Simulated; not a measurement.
The helium ion He+, 1 electrons, occupied as 2s1 (not the ground configuration).

Method: Dirac Kohn-Sham, revPBE, spin-unpolarised, spherical densities, point nucleus; computed with a radial shooting solver on a logarithmic mesh with Libxc functionals.

Energy parts (Ry):
| part | energy |
|---|---|
| total | -1.00708 |
| kinetic | 0.99026 |
| electron-nucleus | -1.99092 |
| Hartree | 0.30494 |
| exchange-correlation | -0.31136 |

Orbitals (lengths in bohr, moments of r in powers of bohr):
orbital  occ.  eigenvalue (Ry)  <r^2>  <r^4>
2s1/2       1         -0.78402  10.20  170.8

The highest occupied level is 2s1/2 at -10.667 eV. Summed over all electrons, <r^2> = 10.20 bohr^2, which gives a Langevin (diamagnetic) susceptibility term of -8.08 x 10^-6 cm^3/mol.

Cost: the run behind this took 0.02 s on one thread (processor not recorded).
